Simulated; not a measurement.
Ideal-gas functions of CH4FGaSe (`C[Se][GaH][F]`) at 400 K and 1 bar, from a frequency run at PBE0-D4/def2-TZVP.

Molar mass 183.72 g/mol, point group Cs (symmetry number 1), electronic degeneracy 1, moments of inertia 94.703, 298.108, 389.6 u Å². Harmonic wavenumbers (cm⁻¹, unscaled): 63, 107, 136, 197, 307, 448, 582, 602, 663, 929, 940, 1312, 1468, 1471, 2038, 3086, 3188, 3198.

Use S(trans) = R[1.5 ln M + 2.5 ln T − 1.1517]; rotational temperatures θ = 24.2544 K / I; S(rot) = R[ln(√π/σ · √(T³/θAθBθC)) + 1.5]; for each mode x = 1.438777 ν̃/T, S = R[x/(eˣ − 1) − ln(1 − e⁻ˣ)] and H = RT x/(eˣ − 1); 1 cm⁻¹ = 0.0119627 kJ/mol; R = 8.31446 J/(mol·K).

Question: By hand: the entropy, in J/(mol·K).

Answer: Translation 180.0. Rotation: θ = 0.2561, 0.0814, 0.0623 K, giving 119.6. Vibration, mode by mode: 20.68, 16.30, 14.34, 11.35, 7.90, 5.19, 3.54, 3.35, 2.82, 1.32, 1.28, 0.43, 0.27, 0.26, 0.05, 0.00, 0.00, 0.00, in all 89.1. Electronic 0.0. Sum 388.7 J/(mol·K).

Question: By hand: H − E and G − E in kJ/mol, counted from the electronic energy.

Answer: Zero-point energy ½ × 20735 × 0.0119627 = 124.0; thermal vibration 17.6; translation, rotation and pV give 4 RT = 13.3. H − E = 154.9 kJ/mol, and G − E = 154.9 − 400 × 388.7/1000 = -0.6 kJ/mol.

Vibration gives 23 % of the entropy, 51.3 J/(mol·K) of it from the modes under 150 cm⁻¹: soft modes count most, and the harmonic formula is weakest for them. The sum counts one conformer and one mirror image; others add a mixing term.

Wall times of runs on this molecule (8 atoms): PBE0-D4/def2-TZVP relaxation, 2 min; PBE0-D4/def2-TZVP vibrational analysis, 2.2 min. They ran on 4 threads (processor not recorded). The program was a development build.
